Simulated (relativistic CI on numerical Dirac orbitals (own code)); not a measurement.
## What each ingredient does to the levels of Fr IV

Base calculation: Dirac-Coulomb-Breit CI, orbitals from a KLI potential per configuration, model QED (radiative potential, 1s self-energy scaled to tabulated hydrogen-like ionisation energies), valence Slater integrals scaled by 0.85, P86 correlation energy added to each configuration.

Configurations in the expansion (outside the closed core [Xe] 4f14 5d10): 6s2 6p4, 6s2 6p3 6d, 6s 6p5, 6p6, 6s2 6p3 6f, 6s2 6p3 7s, 6s2 6p3 5f, 6s 6p4 6d, 6s2 6p3 7p, 6s2 6p3 8s, 6s2 6p3 7d, 6s 6p4 6f, 6s2 6p3 8p, 6s2 6p2 5f 6d, 6s2 6p3 9s, 6s2 6p3 8d, 6s2 6p3 7f, 6s2 6p3 5g, 6s2 6p3 9p, 6s2 6p2 6d 6f, 6s 6p4 7s, 6s 6p3 7s2, 6s 6p4 7p, 6s2 6p2 5f 5g, 6s 6p4 5f, 6p5 5f, 6s2 6p2 6d2, 6s2 6p 6d3, 6s2 6p 6d2 6f, 6s2 6p 6d2 7s, 6s2 6p 5f 6d2, 6s 6p2 6d3, 6s2 6p2 5f2, 6s2 6p 5f2 6d, 6s2 6p 5f2 6f, 6s2 6p 5f2 7s, 6s2 6p 5f3, 6s 6p2 5f2 6d, 6s2 6p2 7s2, 6s2 6p 6d 7s2, 6s2 6p 6f 7s2, 6s2 6p 5f 7s2, 6s 6p2 6d 7s2. Double excitations out of closed p, d and f shells are left out; levels of such configurations are missing from the list, as are those of other unlisted configurations, and high levels can miss mixing partners. These lack a partner that the ground configuration has and come out too high: 6s2 6p3 7p, 6s2 6p3 8s, 6s2 6p3 7d, 6s 6p4 6f, 6s2 6p3 8p.

The lowest level and the first level of each name with at least 55 % of one term (blank where a level has no safe partner in the second run):

```tsv
Level	Base (cm⁻¹)	Shift (cm⁻¹)
6s2 6p4 3P_2	0.0	0.0
6s2 6p4 3P_1	40261.0	+451.0
6s2 6p4 1D_2	46712.2	-218.5
6s2 6p3 6d 3F°_4	178007.1	
6s2 6p3 6d 1G°_4	180754.4	-135.5
6s2 6p3 6d 3G°_5	180927.0	-29.6
6s2 6p3 7s 3D°_3	189641.4	-997.0
6s2 6p3 7p 3P_0	194949.8	-2036.4
6s2 6p3 7s 3P°_0	200777.3	-2042.2
```

Correlation outside the listed configurations is missing or only estimated: errors of thousands of cm⁻¹ between configurations and terms are usual at this charge. Rates and lifetimes follow the computed energies and can be off by large factors. The fine structure of a lone outer electron comes out too small, for d and f at times inverted, and misplaced configurations move strength between like terms.

Problem. One thing was changed in a second run, which moved the levels as shown. Which?
A. one mean potential for all configurations
B. valence Slater integrals scaled by 0.75
C. configuration mixing switched off
D. QED terms removed
E. Breit term removed
F. no correlation estimate

Solution. B. Valence Slater integrals scaled by 0.75. Scaling acts on the splittings between terms and on the mixing, and leaves the fine structure of pure LS terms nearly alone; in jj coupling it moves the levels of one term differently.

LS names give the leading component of a level, which can be under half, so a name can repeat, a term be missing and a line seem to break the LS rules.

Two timed runs behind this needed 23 s of wall time each, on one thread of Arm Neoverse V1. The hosts were shared, so the times are rough.
